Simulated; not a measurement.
Bh XIV, 94 electrons, occupied as [Rn] 5f7 6f1 (not the ground configuration). All-electron calculation, scalar-relativistic Kohn-Sham, r2SCAN, spin-polarised, spherical densities, finite nucleus; open shells are filled with parallel spins first (spin-orbit coupling, left out, can overturn this in heavy ions); meta-GGA in the generalised Kohn-Sham scheme; Fermi nuclear charge, rms radius 5.97 fm (estimated from 0.836 A^(1/3) + 0.57 fm). Program: a radial shooting solver on a logarithmic mesh with Libxc functionals.

X-ray form factor f0, the Fourier transform of the density (f0(0) = 94):

| sin(theta)/lambda (1/angstrom) | f0 (electrons) |
|---|---|
| 0.05 | 93.491 |
| 0.1 | 92.011 |
| 0.15 | 89.690 |
| 0.2 | 86.711 |
| 0.25 | 83.282 |
| 0.3 | 79.602 |
| 0.4 | 72.125 |
| 0.5 | 65.176 |
| 0.6 | 59.111 |
| 0.8 | 49.559 |
| 1 | 42.481 |
| 1.25 | 35.790 |
| 1.5 | 30.639 |
| 2 | 22.859 |

Time and hardware: the run behind this took 0.42 s (wall time) on one thread (processor not recorded).
